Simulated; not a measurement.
Ra II, 87 electrons, occupied as [Rn] 7s1. All-electron calculation, non-relativistic Kohn-Sham, exchange-only PBE, spin-polarised, spherical densities, point nucleus; open shells are filled with parallel spins first (spin-orbit coupling, left out, can overturn this in heavy ions); relativity is left out, which matters for an element this heavy. Program: a radial shooting solver on a logarithmic mesh with Libxc functionals.

Unscreened Slater integrals over Kohn-Sham orbitals (cm^-1). They are taken over the spin-up orbitals.

F0(7s,7s): 40978
F0(7s,6p): 50328
G1(7s,6p): 3861.7
F0(7s,6s): 51055
G0(7s,6s): 2167.7
F0(7s,5d): 53416
G2(7s,5d): 1487.1
F0(6p,6p): 91841
F2(6p,6p): 50166
F0(6p,6s): 97569
G1(6p,6s): 66358
F0(6p,5d): 113170
F2(6p,5d): 35258
G1(6p,5d): 9733.1
G3(6p,5d): 9459.9
F0(6s,6s): 104860
F0(6s,5d): 126430
G2(6s,5d): 14996
F0(5d,5d): 200330
F2(5d,5d): 106410
F4(5d,5d): 72283

Cost: the run behind this needed 0.44 s (wall time) on one thread (processor not recorded).
